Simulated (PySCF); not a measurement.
C2H6BFO (SMILES CCB(O)F), singlet, geometry from GFN2-xTB; PBE/6-31G, IEF-PCM(tetrahydrofuran) in PySCF.

Here is a job for PySCF.
```python
from pyscf import gto, scf, dft, solvent

mol = gto.Mole()
mol.atom = '''
    B     0.185691    0.271079    0.529985
    F     0.688120    0.130659    1.757911
    C    -0.041960   -1.039827   -0.350507
    C    -0.621204   -0.786094   -1.744513
    H    -0.700787   -1.721309    0.192832
    H     0.908250   -1.570142   -0.448248
    H     0.042300   -0.150003   -2.328314
    H    -1.595059   -0.303831   -1.675950
    H    -0.748234   -1.721813   -2.283986
    O    -0.076422    1.529078    0.168746
    H    -0.437638    1.658679   -0.707305
'''
mol.basis = '6-31g'
mol.charge = 0
mol.spin = 0
mol.verbose = 4
mol.build()

mf = dft.RKS(mol)
mf.xc = 'pbe'
mf = mf.PCM()
mf.with_solvent.method = 'IEF-PCM'
mf.with_solvent.eps = 7.4257
mf.with_solvent.vdw_scale = 1.0
mf.kernel()
```

### Question
Write the output that PySCF gives for this input, abridged.

### Answer

```
PySCF version 2.14.0

[INPUT] verbose = 4
[INPUT] num. atoms = 11
[INPUT] num. electrons = 40
[INPUT] charge = 0
[INPUT] spin (= nelec alpha-beta = 2S) = 0
[INPUT] symmetry False subgroup None
[INPUT] Mole.unit = angstrom
[INPUT] Symbol           X                Y                Z      unit          X                Y                Z       unit  Magmom
[...]
nuclear repulsion = 168.746758989437
number of shells = 37
number of NR pGTOs = 134
number of NR cGTOs = 57
basis = 6-31g
ecp = {}

******** <class 'pyscf.solvent._attach_solvent.PCMRKS'> ********
method = PCMRKS
initial guess = minao
damping factor = 0
level_shift factor = 0
DIIS = <class 'pyscf.scf.diis.CDIIS'>
diis_start_cycle = 1
diis_space = 8
diis_damp = 0
SCF conv_tol = 1e-09
SCF conv_tol_grad = None
SCF max_cycles = 50
direct_scf = True
direct_scf_tol = 1e-13
XC library pyscf.dft.libxc version 7.1.2
    S. Lehtola, C. Steigemann, M. J. T. Oliveira, and M. A. L. Marques,  SoftwareX 7, 1–5 (2018)
XC functionals = pbe
    J. P. Perdew, K. Burke, and M. Ernzerhof,  Phys. Rev. Lett. 77, 3865 (1996)
    J. P. Perdew, K. Burke, and M. Ernzerhof,  Phys. Rev. Lett. 78, 1396 (1997)
    J. P. Perdew, K. Burke, and M. Ernzerhof,  Phys. Rev. Lett. 77, 3865 (1996)
    J. P. Perdew, K. Burke, and M. Ernzerhof,  Phys. Rev. Lett. 78, 1396 (1997)
radial grids:
    Treutler-Ahlrichs [JCP 102, 346 (1995); DOI:10.1063/1.469408] (M4) radial grids

becke partition: Becke, JCP 88, 2547 (1988); DOI:10.1063/1.454033
pruning grids: <function nwchem_prune>
grids dens level: 3
symmetrized grids: False
atomic radii adjust function: <function treutler_atomic_radii_adjust>
small_rho_cutoff = 0
******** <class 'pyscf.solvent.pcm.PCM'> (In testing) ********

WARN: PCM is an experimental feature. It is still in testing.
Features and APIs may be changed in the future.

lebedev_order = 29 (302 grids per sphere)
eps = 7.4257
frozen = False
Set gradient conv threshold to 3.16228e-05
Initial guess from minao.
tot grids = 129480
PCM E_diel = -0.00154894534049815
Solvent Energy = -0.00154894534049815
init E= -279.773359561036
[...]
PCM E_diel = -0.0256672329567666
Solvent Energy = -0.0256672329567666
cycle= 1 E= -279.307691574829  delta_E= 0.466  |g|= 0.903  |ddm|= 2.94
[...]
PCM E_diel = -0.0136759632529225
Solvent Energy = -0.0136759632529225
cycle= 2 E= -278.989546349407  delta_E= 0.318  |g|= 1.56  |ddm|= 1.93
[...]
PCM E_diel = -0.0172579164791828
Solvent Energy = -0.0172579164791828
cycle= 3 E= -279.459978447485  delta_E= -0.47  |g|= 0.198  |ddm|= 1.29
[...]
PCM E_diel = -0.0168111590174581
Solvent Energy = -0.0168111590174581
cycle= 4 E= -279.468491747454  delta_E= -0.00851  |g|= 0.0457  |ddm|= 0.196
[...]
PCM E_diel = -0.0167119685163484
Solvent Energy = -0.0167119685163484
cycle= 5 E= -279.468804807465  delta_E= -0.000313  |g|= 0.0202  |ddm|= 0.0436
[...]
PCM E_diel = -0.0168187589559442
Solvent Energy = -0.0168187589559442
cycle= 6 E= -279.468883571765  delta_E= -7.88e-05  |g|= 0.00538  |ddm|= 0.02
[...]
PCM E_diel = -0.0167638081500376
Solvent Energy = -0.0167638081500376
cycle= 7 E= -279.468890157907  delta_E= -6.59e-06  |g|= 0.000807  |ddm|= 0.00557
[...]
PCM E_diel = -0.0167663114486543
Solvent Energy = -0.0167663114486543
cycle= 8 E= -279.468890312164  delta_E= -1.54e-07  |g|= 0.000102  |ddm|= 0.000924
[...]
PCM E_diel = -0.0167673529743957
Solvent Energy = -0.0167673529743957
cycle= 9 E= -279.468890314443  delta_E= -2.28e-09  |g|= 1.64e-05  |ddm|= 0.000108
[...]
PCM E_diel = -0.0167673432214406
Solvent Energy = -0.0167673432214406
cycle= 10 E= -279.468890314491  delta_E= -4.83e-11  |g|= 8.91e-06  |ddm|= 2.14e-05
[...]
PCM E_diel = -0.0167673708022334
Solvent Energy = -0.0167673708022334
Extra cycle  E= -279.468890314471  delta_E= 2.03e-11  |g|= 1.3e-05  |ddm|= 1.76e-05
converged SCF energy = -279.468890314471
```
